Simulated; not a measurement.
A geometry optimisation was started from the structure below. [BH3N]+ (intended: bonds B1–N2, B1–H3, N2–H4, N2–H5), all coordinates scaled by 0.88.

```xyz
5

B      0.6875    -0.0841    -0.0159
N     -0.4430     0.0525     0.0062
H      1.6922    -0.2029    -0.0300
H     -0.8773     0.8393     0.1034
H     -1.0593    -0.6047    -0.0637
```
Charge +1, spin multiplicity 1.

### Question
What does the optimisation end at, by frozen-core CCSD(T)/def2-TZVP, restricted?

### Answer
After 7 energy evaluations the energy has fallen by 255.2 kJ/mol and the intended bonds are there. The end point (C2v): minimum.

Final geometry:
```xyz
5

B      0.7752    -0.0939    -0.0143
N     -0.5350     0.0648     0.0099
H      1.9399    -0.2349    -0.0358
H     -0.9860     0.9759     0.1177
H     -1.1940    -0.7119    -0.0775
```

Bonds are judged by distance (1.2 times the sum of covalent radii, 1.32 for bridging hydrogen, 1.5 where pieces are held stiffly; atoms across a flat four-ring of two O, N, S or halogen bridges, and doubly bridged s-block atoms, are not joined).
